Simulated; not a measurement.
Consider the formal exchange of groups at the Si–Ga bond: `N[SiH](N)[Ga]([F])[Cl]` + tert-butylamine → `N[SiH](N)N` + `C[C](C)(C)[Ga]([F])[Cl]`.

Computed with an electronic-structure code on PBE0-D4/def2-TZVP structures; ΔE is electronic, products minus reactants. CBS: MP2 limit from def2 TZ/QZ plus the TZ coupled-cluster correction, frozen cores. For Ga outer-core shells are correlated without core-valence functions, which leaves a few kJ/mol of doubt a bond. Scalar relativity is left out up to krypton. One conformer a species, not always the lowest.

`N[SiH](N)[Ga]([F])[Cl]`:

Cartesian coordinates in Å:
```
N 1.359 0.825 0.427
Si 0.071 0.305 -0.557
N 0.561 -1.009 -1.529
Ga -1.603 -0.114 1.140
F -3.176 -0.871 0.943
Cl -1.265 0.396 3.216
H 2.247 1.122 0.056
H 1.224 1.094 1.387
H -0.499 1.277 -1.532
H 0.964 -1.843 -1.135
H 0.118 -1.183 -2.416
```

`CC(C)(C)N`:

Z-matrix (Å, degrees):
```
C
C 1 1.523
H 1 1.092 2 111.0
H 1 1.092 2 110.3 3 -120.7
H 1 1.094 2 110.8 3 119.7
C 2 1.523 1 110.0 3 61.6
C 2 1.530 1 109.8 3 -59.2
N 2 1.464 1 107.4 3 178.2
H 6 1.092 2 110.3 1 59.1
H 6 1.094 2 110.8 1 178.8
H 6 1.092 2 111.0 1 -61.6
H 7 1.094 2 110.6 1 -179.3
H 7 1.094 2 111.7 1 60.5
H 7 1.094 2 110.6 1 -59.7
H 8 1.014 2 110.0 1 179.4
H 8 1.014 2 110.0 1 62.3
```

`N[SiH](N)N`:

Cartesian coordinates in Å:
```
N -0.257 1.465 0.543
Si 0.321 0.048 -0.222
N 0.807 -0.957 1.081
N -0.934 -0.375 -1.313
H -0.723 2.174 0.003
H 0.240 1.852 1.328
H 1.533 0.109 -1.088
H 1.460 -1.707 0.925
H 0.180 -1.165 1.842
H -0.740 -0.971 -2.100
H -1.886 -0.474 -1.000
```

`C[C](C)(C)[Ga]([F])[Cl]`:

Z-matrix (Å, degrees):
```
C
C 1 1.526
H 1 1.093 2 112.3
H 1 1.098 2 109.3 3 -118.8
H 1 1.093 2 112.2 3 122.0
C 2 1.522 1 110.7 3 56.5
C 2 1.527 1 109.8 3 178.7
Ga 2 1.979 1 108.1 3 -64.1
H 6 1.097 2 109.5 1 61.2
H 6 1.093 2 112.2 1 -58.1
H 6 1.093 2 112.2 1 -179.4
H 7 1.094 2 112.3 1 -179.2
H 7 1.098 2 109.3 1 -60.4
H 7 1.093 2 112.2 1 58.6
F 8 1.756 2 120.6 1 -53.2
Cl 8 2.140 2 127.3 1 127.5
```

| species | CCSD(T)/CBS(def2) energy (Eh) |
| --- | --- |
| `N[SiH](N)[Ga]([F])[Cl]` | -2885.18416 |
| `CC(C)(C)N` | -213.54812 |
| `N[SiH](N)N` | -457.50726 |
| `C[C](C)(C)[Ga]([F])[Cl]` | -2641.25915 |

Work out ΔE.

ΔE = (-457.50726) + (-2641.25915) − (-2885.18416) − (-213.54812) = -0.03413 Eh = -89.6 kJ/mol.

Largest T1 diagnostic among the species: 0.013.

From BLYP to BHLYP (50 % exact exchange), in def2-TZVPP and without D4, ΔE moves by −9.9 kJ/mol. The D4 term adds −3.1 kJ/mol with B3LYP and −1.8 kJ/mol with PBE0; it sums over pairs of atoms, weighted by their polarisabilities, and B3LYP, whose exchange is more repulsive, gets the larger term. In def2-TZVPP, CCSD(T) changes the Hartree–Fock value by −5.1 kJ/mol (the triples alone add −0.0 kJ/mol) and MP2 changes it by −15.7 kJ/mol.

B3LYP here is the variant with VWN-RPA as its local correlation; programs differ in this.

Wall times of runs on species here (11 to 16 atoms): PBE0-D4/def2-TZVPP single point (4 runs), 2.2 to 6.5 s each on 2 to 4 threads, plus one NVIDIA H100 GPU for 2 of the runs; PBE0-D4/def2-TZVP relaxation (4 runs), 18 to 64 s each on 2 to 4 threads, plus one NVIDIA H100 GPU for 2 of the runs; CCSD(T)/def2-TZVPP single point (4 runs), 16 s to 10 min each on 2 to 4 threads, plus one NVIDIA H100 GPU for 2 of the runs; PBE0-D4/def2-TZVP vibrational analysis (4 runs), 89 s to 5.1 min each on 2 to 4 threads, plus one NVIDIA H100 GPU for 2 of the runs. They ran on AMD EPYC 7R13 or Arm Neoverse V1 (where recorded). Some hosts and some GPUs were shared, and the program was a development build.
